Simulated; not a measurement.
**Reading a saddle point**

A first-order saddle point of SiNH7O2, singlet, PBE0-D4/def2-TZVP, with one imaginary mode of 973i cm⁻¹:

```
11
angstrom
Si -0.5972 0.5409 -0.1482
N -0.2916 -1.2215 0.3933
H -0.6585 0.6030 -1.6342
H -2.0493 0.6324 0.2248
O -0.0555 1.7231 0.8556
H 0.8182 -0.9587 0.0209
O 1.4320 0.1013 -0.4127
H -0.4359 -1.3929 1.3811
H -0.7935 -1.9205 -0.1404
H 0.9016 1.8003 0.7840
H 1.7296 0.0926 -1.3241
```

Basis: def2-TZVPP and def2-QZVPP; cores frozen in the correlated methods. Extrapolation: Hartree–Fock as exp(−7.88 √X), correlation as X^−2.97.

(1) Which contacts change along the imaginary mode, and what lies on either side? (Judge from chemistry; the calculation decides.)

(2) Which side is lower, and how far does the saddle lie above each? (Judge from chemistry; the value comes from the calculation.)

T1 diagnostic: at most 0.012.

Results:

(1) The calculation gives: The step is SiNH₅O ([NH2][SiH2][OH]) + H₂O → SiH₄O₂ ([OH][SiH2][OH]) + NH₃ (still joined by a long Si–N bond), with the molecules in contact on both sides. Shortening one way: Si1–O7, N2–H6; lengthening the same way: Si1–N2, H6–O7.
```csv
pair,one side (Å),saddle (Å),other side (Å)
Si1–O7,3.34,2.09,1.67
N2–H6,2.00,1.20,1.01
Si1–N2,1.74,1.87,2.13
H6–O7,0.98,1.30,2.62
```

(2) Computed: The side with Si1–O7, N2–H6 short is lower by 6.21 kcal/mol; the saddle lies 33.19 kcal/mol above it and 26.97 kcal/mol above the other (CCSD(T) at an estimated basis limit (MP2 extrapolated from triple and quadruple zeta, plus CCSD(T) − MP2 in triple zeta); electronic energies).

The step is the kind of ligand exchange by which a precursor binds to a hydroxyl group, or is hydrolysed, in atomic layer deposition of oxides.

Labels in which every atom is bracketed show which atoms are joined, not bond orders.

For scale, one of the runs: CCSD(T)/def2-TZVPP, 233 basis functions, launched by `dft run in.yaml --threads 4 --pin off --events-out ev --progress --plain --max-ram 9574MiB`. The run took 2.5 min on 4 CPU threads of an Arm Neoverse N1 (shared host), with 4.2 GiB of host memory at its peak.
